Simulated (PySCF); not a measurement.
Species: SnH2Me(OiPr), C4H12OSn.
Bonds: Sn1–C4, Sn1–O8, O8–C9, C9–C10, C9–C11. Hydrogens: H2, H3 on Sn1; H5, H6, H7 on C4; H12 on C9; H13, H14, H15 on C10; H16, H17, H18 on C11.

The closed-shell ground state was solved at several levels (PySCF, density fitting, gas phase). Geometry: PBE0-D3(BJ)/def2-SVP, one conformer, isolated molecule. Atoms past krypton carry effective core potentials; spin–orbit coupling is left out.

```csv
level,basis functions,total energy (Eh),HOMO (eV),LUMO (eV),gap (eV),dipole (D)
KT2/pcSseg-1 (def2-TZVP on Sn),195,-454.2377,-5.87,-0.94,4.93,1.23
wB97X-D/def2-SVPD,231,-448.9964,-9.15,1.53,10.68,1.44
```

Question: What might PBE0/pcSseg-1 (def2-TZVP on Sn) (195 basis functions) give for the same quantities?

Answer: Total energy -448.8679 Eh, HOMO -7.23 eV, LUMO 0.03 eV, gap 7.26 eV, dipole 1.36 D.

Question: Over all these levels, which gives the widest orbital gap and which the narrowest?

Answer: wB97X-D/def2-SVPD (range-separated hybrid) has the widest, 10.68 eV, and KT2/pcSseg-1 (def2-TZVP on Sn) (GGA) the narrowest, 4.93 eV. Functional and basis both differ between the two, so the spread mixes both effects.

Question: How far do the dipole and the HOMO energy spread over the levels?

Answer: The dipole runs from 1.23 to 1.44 D (mean 1.34 D) and the HOMO from -9.15 to -5.87 eV.

wB97X-D is run here without its empirical dispersion term; that term would change no orbital, density or response property at a fixed geometry.

Wall-clock times with 18 atoms in the input: PBE0/pcSseg-1 Sn:def2-TZVP NMR shielding, 96 s; KT2/pcSseg-1 Sn:def2-TZVP NMR shielding, 1.8 min; TDDFT wB97X-D/def2-SVPD, 2.7 min. They ran on one thread of AMD EPYC. The times give a sense of scale, and aren't a controlled comparison. The hosts were shared with other jobs.
